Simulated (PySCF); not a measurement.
OPb (SMILES [O]=[Pb]), singlet, geometry from GFN2-xTB (such geometries of metal compounds can be far from the true shape) (core potentials on Pb); BLYP/def2-SVPD, TDA run with PySCF.

A correct input:

The PySCF input:
```python
from pyscf import gto, scf, dft, tdscf

mol = gto.M(
    atom='''
Pb   -0.000000   -0.000000   -0.170634
O     0.000000    0.000000    1.748994
''',
    basis='def2-svpd',
    ecp={'Pb': 'def2-svpd'},
    charge=0,
    spin=0,
    verbose=4,
)

mf = dft.RKS(mol)
mf.xc = 'blyp'
mf.kernel()
td = mf.TDA()
td.nstates = 5
td.kernel()
td.analyze(verbose=3)
```

It converges to -268.00351 Eh.

Edit:
```diff
 td.nstates = 5
+td.analyze()
 td.kernel()
```

What does the program do after this edit?

td.analyze() was called ahead of td.kernel(). The run stops with an error: `TypeError: unsupported operand type(s) for *: 'NoneType' and 'float'`.

Edit:
```diff
 td = mf.TDA()
-td.nstates = 5
+td.nstate = 5
 td.kernel()
```

What does the program do after this edit?

td.nstate is no attribute, so the default of three states ran. The run ends without an error and gives excitation energies of 3.30, 3.58, 3.58 eV, where the correct input gives 3.30, 3.58, 3.58, 3.59, 3.59 eV.

Edit:
```diff
 td.nstates = 5
+td.max_cycle = 1
 td.kernel()
```

What happens when this is run?

td.max_cycle is too small. The run doesn't converge: `TD-SCF states [1, 2, 3, 4] not converged.`.
